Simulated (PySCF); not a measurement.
# NMR parameters of BH2(NMe2)

BH2(NMe2), C2H8BN, point group C2v.

Geometry (Å), atoms numbered from 1 in this order:
```xyz
12

B     0.8044    1.3604   -0.0029
H     1.2796    1.7570   -1.0425
H     0.9169    1.9793    1.0307
N     0.1064    0.1566    0.0041
C    -0.4986   -0.4008    1.1913
C    -0.0854   -0.6523   -1.1771
H    -1.5883   -0.5280    1.0608
H    -0.3247    0.2610    2.0485
H    -0.0779   -1.3957    1.4233
H     0.4024   -0.1813   -2.0391
H     0.3399   -1.6627   -1.0408
H    -1.1593   -0.7763   -1.4053
```

GIAO calculations in PySCF 2.14 on the PBE0-D3(BJ)/def2-SVP structure: isolated species, non-relativistic, equivalent atoms averaged; basis pcSseg-1.

(1) Give the isotropic shieldings (ppm) with PBE0, wB97X-D.

(2) And the chemical shifts, against references computed in the same way?

(3) Which part of the shielding of N4 depends on the functional?

(4) What couplings does B3LYP/pcJ-1 (spin–dipole term only in couplings to heteroatoms) give?

## Answers

(1) 
```csv
atoms,environment,PBE0,wB97X-D
N4,"nitrogen bonded to 2 C, B",121.2,128.4
C5/C6,"carbon bonded to N, 3 H",138.2,138.5
B1,"boron bonded to N, 2 H",61.7,62.7
H2/H3,hydrogen on a boron bonded to N,26.63,26.81
H7/H8/H9/H10/H11/H12,hydrogen on a carbon bonded to N,28.31,28.47
HOMO–LUMO gap (eV),–,7.71,11.41
```

(2) 
| atoms | nucleus, reference | PBE0 | wB97X-D |
| --- | --- | --- | --- |
| N4 | $^{15}$N, NH3 | 144.5 | 135.6 |
| C5/C6 | $^{13}$C, TMS | 46.2 | 46.0 |
| B1 | $^{11}$B, BF3·OEt2 | 39.0 | 38.9 |
| H2/H3 | $^{1}$H, TMS | 4.64 | 4.57 |
| H7/H8/H9/H10/H11/H12 | $^{1}$H, TMS | 2.95 | 2.91 |

(3) Diamagnetic: PBE0 323, wB97X-D 323 ppm; paramagnetic: PBE0 -201, wB97X-D -194 ppm. The diamagnetic part, set mainly by inner electrons, hardly moves; the paramagnetic part goes with low-lying magnetically allowed excitations and carries the spread.

(4) $^{1}J$(B1,H2) = 141.5, $^{1}J$(C5,H7) = 140.9, $^{1}J$(B1,N4) = -31.1, $^{1}J$(N4,C5) = -10.5, $^{2}J$(H7,H8) = -13.4, $^{2}J$(H2,H3) = 10.3, $^{2}J$(B1,C5) = 3.8, $^{2}J$(C5,C6) = 2.6, $^{2}J$(H2,N4) = -2.5, $^{3}J$(H2,C5) = 8.4, $^{3}J$(C5,H10) = 4.7, $^{3}J$(B1,H7) = 3.2 Hz (averaged over equivalent pairs; isotopes $^{11}$B, $^{1}$H, $^{13}$C, $^{15}$N).

Experimental scales use liquid or dissolved standards, which lie at an offset from isolated NH3 (liquid NH3: subtract about 20 ppm).

Wall-clock times with 12 atoms in the input: wB97X-D/pcSseg-1 NMR shielding, 6.6 s; PBE0/pcSseg-1 NMR shielding, 9.4 s; B3LYP/pcJ-1 indirect spin-spin coupling, 15 s. They ran on one thread of Arm Neoverse V1. The times give a sense of scale, and aren't a controlled comparison. The hosts were shared with other jobs.
